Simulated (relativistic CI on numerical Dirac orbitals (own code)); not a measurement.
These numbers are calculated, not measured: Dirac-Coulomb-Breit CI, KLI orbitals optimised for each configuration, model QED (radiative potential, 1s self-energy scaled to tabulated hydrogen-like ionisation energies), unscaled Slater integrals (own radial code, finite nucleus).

Configuration list (outside the closed core [Ar] 3d10): 4s²4p⁶4d⁵, 4s²4p⁶4d⁴4f, 4s²4p⁵4d⁶, 4s²4p⁵4d⁵4f, 4s4p⁶4d⁶, 4s4p⁶4d⁵4f, 4s²4p⁶4d³4f5s, 4s²4p⁶4d⁴5s, 4s²4p⁶4d⁴5p, 4s²4p⁶4d⁴5d, 4s²4p⁵4d⁵5s, 4s²4p⁶4d⁴5f, 4p⁶4d⁶4f, 4s²4p⁶4d³5s5p, 4s²4p⁶4d⁴5g, 4s4p⁶4d⁴4f5s, 4s²4p⁶4d⁴6s, 4p⁶4d⁷, 4p⁵4d⁸, 4p⁵4d⁷4f, 4s²4p⁶4d³5s², 4s²4p⁶4d²4f5s², 4s²4p⁵4d³4f5s², 4s4p⁶4d³4f5s². Double excitations out of closed p, d and f shells are left out; levels of such configurations are missing from the list, as are those of other unlisted configurations, and high levels can miss mixing partners. These lack a partner that the ground configuration has and come out too high: 4s²4p⁵4d⁵5s.

At this charge energies of transitions that change n are usually good to better than 1 %, and those within a shell (Δn = 0) to a few per cent.

Outline of the computed level scheme of Lr LXIII. Lowest level of each configuration: 4s²4p⁶4d⁵ ²D5/2 at 0.000 eV; 4s²4p⁶4d⁴4f ⁴G°5/2 at 326.106 eV; 4s²4p⁵4d⁶ ⁴G°11/2 at 379.649 eV.

Some strong electric-dipole decays among the lowest 45 levels: 4s²4p⁵4d⁶ ²D°5/2 → 4s²4p⁶4d⁵ ²D5/2 (5.5e+11 s⁻¹); 4s²4p⁵4d⁶ ⁴D°7/2 → 4s²4p⁶4d⁵ ²D5/2 (2.8e+11 s⁻¹); 4s²4p⁵4d⁶ ⁴D°7/2 → 4s²4p⁶4d⁵ ²D5/2 (2.6e+11 s⁻¹); 4s²4p⁶4d⁴4f ²F°7/2 → 4s²4p⁶4d⁵ ²D5/2 (1.1e+11 s⁻¹); 4s²4p⁵4d⁶ ²D°5/2 → 4s²4p⁶4d⁵ ⁴G7/2 (2.0e+10 s⁻¹); 4s²4p⁵4d⁶ ⁴D°7/2 → 4s²4p⁶4d⁵ ²G9/2 (1.9e+10 s⁻¹); 4s²4p⁵4d⁶ ⁴G°11/2 → 4s²4p⁶4d⁵ ²H11/2 (1.7e+10 s⁻¹); 4s²4p⁵4d⁶ ⁴F°9/2 → 4s²4p⁶4d⁵ ⁴G7/2 (1.2e+10 s⁻¹).

LS names give the leading component of a level, which can be under half, so a name can repeat, a term be missing and a line seem to break the LS rules.

Cost: the calculation behind this took 13 s of wall time on one thread of Arm Neoverse V2. The host was shared with other jobs, which can slow a run.
